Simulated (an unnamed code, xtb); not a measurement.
# C3H7BN2Si: which of two isomers lies lower

Structure X is `Bn1nccc1[SiH3]`, a singlet and structure Y is `Bn1cc([SiH3])cn1`, a singlet. Both are isolated molecules in the gas phase, relaxed with PBE-D3(BJ)/def2-SVP; the shapes shown needn't be the lowest conformers.

X (Å):

```json
{"atom": "C", "x (Å)": "1.3380", "y (Å)": "-1.5327", "z (Å)": "0.1899"}
{"atom": "C", "x (Å)": "0.0526", "y (Å)": "-1.5651", "z (Å)": "0.8278"}
{"atom": "C", "x (Å)": "-0.6014", "y (Å)": "-0.4256", "z (Å)": "0.3922"}
{"atom": "B", "x (Å)": "0.0905", "y (Å)": "1.4538", "z (Å)": "-1.1755"}
{"atom": "N", "x (Å)": "0.2984", "y (Å)": "0.2271", "z (Å)": "-0.4687"}
{"atom": "N", "x (Å)": "1.4844", "y (Å)": "-0.4685", "z (Å)": "-0.5803"}
{"atom": "Si", "x (Å)": "-2.3290", "y (Å)": "0.1849", "z (Å)": "0.8200"}
{"atom": "H", "x (Å)": "0.9750", "y (Å)": "1.8773", "z (Å)": "-1.8786"}
{"atom": "H", "x (Å)": "-0.9804", "y (Å)": "2.0026", "z (Å)": "-1.0222"}
{"atom": "H", "x (Å)": "2.1554", "y (Å)": "-2.2617", "z (Å)": "0.2771"}
{"atom": "H", "x (Å)": "-0.3361", "y (Å)": "-2.3256", "z (Å)": "1.5143"}
{"atom": "H", "x (Å)": "-3.1901", "y (Å)": "0.2850", "z (Å)": "-0.4071"}
{"atom": "H", "x (Å)": "-2.2806", "y (Å)": "1.5276", "z (Å)": "1.4926"}
{"atom": "H", "x (Å)": "-2.9131", "y (Å)": "-0.8285", "z (Å)": "1.7624"}
```

Y (Å):

```tsv
atom	x (Å)	y (Å)	z (Å)
C	-0.1330	-0.0151	-0.5714
C	-0.8393	-0.7290	0.3779
C	-0.8168	0.1538	1.5264
B	1.0204	2.2401	-0.6286
N	0.2665	1.1927	-0.0063
N	-0.1685	1.2816	1.3018
Si	-1.6204	-2.4207	0.1914
H	1.3531	2.0637	-1.7809
H	1.2789	3.2264	0.0172
H	0.1278	-0.2533	-1.6093
H	-1.0377	-3.3875	1.1862
H	-1.3601	-2.9233	-1.2012
H	-3.1051	-2.3493	0.4245
H	-1.2676	-0.0236	2.5134
```

Runs give these differences E(Y) − E(X): GFN2-xTB +1.90 kJ/mol; HF/STO-3G −0.89 kJ/mol (at GFN2-xTB geometries); r2SCAN-D4/def2-SVP −0.07 kJ/mol (at GFN2-xTB geometries).

Estimate which is lower in electronic energy at CCSD(T)/def2-SVP + ΔMP2/def2-TZVPP, and by roughly how much.

Too close to call at this level: CCSD(T)/def2-SVP + ΔMP2/def2-TZVPP gives E(Y) − E(X) = −1.77 kJ/mol.

How the difference moves with the method:

```csv
level,geometry,E(Y) − E(X) (kJ/mol),departure from the last row (kJ/mol),"job, with rough time for the two"
GFN2-xTB,GFN2-xTB,+1.90,+3.67,optimisation
HF/STO-3G,GFN2-xTB,−0.89,+0.87,"single point, 0.86 s"
r2SCAN-D4/def2-SVP,GFN2-xTB,−0.07,+1.69,"single point, 7.2 s"
PBE-D3(BJ)/def2-SVP,PBE-D3(BJ)/def2-SVP,−0.37,+1.40,"optimisation, 74 s"
HF/def2-SVP,PBE-D3(BJ)/def2-SVP,−10.32,−8.55,part of the CCSD(T) run
MP2/def2-SVP,PBE-D3(BJ)/def2-SVP,−1.85,−0.09,part of the CCSD(T) run
CCSD(T)/def2-SVP,PBE-D3(BJ)/def2-SVP,−3.13,−1.37,single point
CCSD(T)/def2-SVP + ΔMP2/def2-TZVPP,PBE-D3(BJ)/def2-SVP,−1.77,,"single point, 3 min"
```

As drawn, both hold the same kinds of bond in the same numbers.

The largest departure from CCSD(T)/def2-SVP + ΔMP2/def2-TZVPP is that of HF/def2-SVP, 8.55 kJ/mol. The last row adds to CCSD(T) the change of the MP2 difference between the two basis sets, here +1.37 kJ/mol.

With thermal terms from frequencies at re-optimised GFN2-xTB minima (ideal gas, soft modes damped towards free rotors, one conformer each, 298.15 K, 1 atm): on the last row, ΔE + ΔZPE = −2.44, ΔH = −1.78, ΔG = −3.89 kJ/mol.

The correlated steps freeze 11 core orbitals. Run with the unnamed code, xtb 6.7.1; the last row on 2 threads of AMD EPYC 7R43 64-Core Processor (Zen 3) on a shared host.
